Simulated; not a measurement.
Molecule: AlH, charge 0, multiplicity 1. 
Geometry from a B3LYP-D3(BJ)/def2-TZVP optimisation:
```
Al
H 1 1.6619
```
Charge 0, spin multiplicity 1.

Computed values are from the program. Valence correlation only, unless marked. Open shells are spin-unrestricted. Spin-orbit coupling is left out. Non-relativistic. CBS marks a two-point X^-3 extrapolation of the correlation energy; Hartree-Fock from the larger set (for Q and 5 zeta extrapolated as (X+1)exp(-9√X)).

The Hartree-Fock reference is unstable (checked in the largest basis), which strains HF and MP2. 

Q: What is the total energy at CCSD(T)/CBS(cc-pV(Q+d)Z,cc-pV(5+d)Z)?

A: -242.5524 Eh.

Q: What is the dipole moment at CCSD(T)/aug-cc-pV(D+d)Z?

A: 0.20 D.

Q: What is the enthalpy of formation, 298 K (by atomisation, measured atoms) at CCSD(T)/CBS(cc-pV(Q+d)Z,cc-pV(5+d)Z)?

A: 244.9 kJ/mol.

Q: What is the highest harmonic wavenumber at B3LYP-D3(BJ)/def2-TZVP?

A: 1641 cm⁻¹.

Q: What is the vertical ionisation energy (to the doublet) at CCSD(T)/CBS(aug-cc-pV(T+d)Z,aug-cc-pV(Q+d)Z)?

A: 8.30 eV.
